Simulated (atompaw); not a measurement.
# PBE PAW (atompaw) dataset for protactinium (Pa), scalar-relativistic all-electron reference.

```
Element                 : protactinium (Pa)
Generator               : atompaw 4.2.0.5
Type                    : PAW
Functional              : PBE
Relativity              : scalar-relativistic
Frozen core             : [Xe] 4f14 5d10
Valence charge          : 13
Reference configuration : 5f2 6s2 6p6 6d1 7s2 7p0
Partial waves           : 6s (bound): rc 2.25 bohr; 7s (bound): rc 3.00 bohr; 6p (bound): rc 3.00 bohr; 7p (bound, empty): rc 3.00 bohr; 6d (bound): rc 3.00 bohr; 6d channel at 1.1 Ry: rc 3.00 bohr; 5f (bound): rc 3.00 bohr; 5f channel at 0.65 Ry: rc 3.00 bohr
Local potential         : troulliermartins scheme with l = 4 at 0 Ry, radius 3.00 bohr
Core correction         : smooth core density matched at 2.00 bohr
Augmentation charge     : besselshape compensation charge, radius 2.40 bohr; PAW radius 3.00 bohr; waves and projectors: custom rrkj gramschmidtortho
```

All-electron outer shells of the reference configuration (PBE, scalar-relativistic, ld1.x):

```
shell  level (eV)  outermost node (bohr)  outermost maximum (bohr)
   5p     -196.92                   0.41                      0.71
   5d      -93.11                   0.43                      0.82
   6s      -45.67                   0.80                      1.39
   6p      -22.40                   0.91                      1.65
   7s       -4.16                   1.79                      3.54
   6d       -2.37                   1.10                      2.46
   5f       -2.35                   0.45                      1.11
   7p       -1.16                   2.27                      5.02
```

Calculated quality:

* Cutoffs needed: 15 Ry and 21 Ry (the cutoffs (Ry, on a coarse ladder) from which the occupation-weighted sum of valence levels, in a spherical-Bessel basis at the reference potential, stays within 10 and 1 mRy of its value at 400 Ry)
* Ghost test: no extra level below or beside the all-electron valence levels (s, p, d, f tested) (spherical-Bessel basis up to 400 Ry, 20 bohr box)
* Lowest eigenvalue of the overlap operator: 0.06 (p channel)
* Overlap eigenvalues printed by atompaw (projector basis): 0.0077, 0.155, 0.197, 3.53, 3.9, 5.6, 31, 3.63e+04
* Share of each valence orbital outside the PAW sphere: 6s 1 %, 7s 80 %, 6p 5 %, 7p 96 %, 6d 51 %, 5f 7 %

Generation and tests took about 14 s on one core of a shared server CPU.
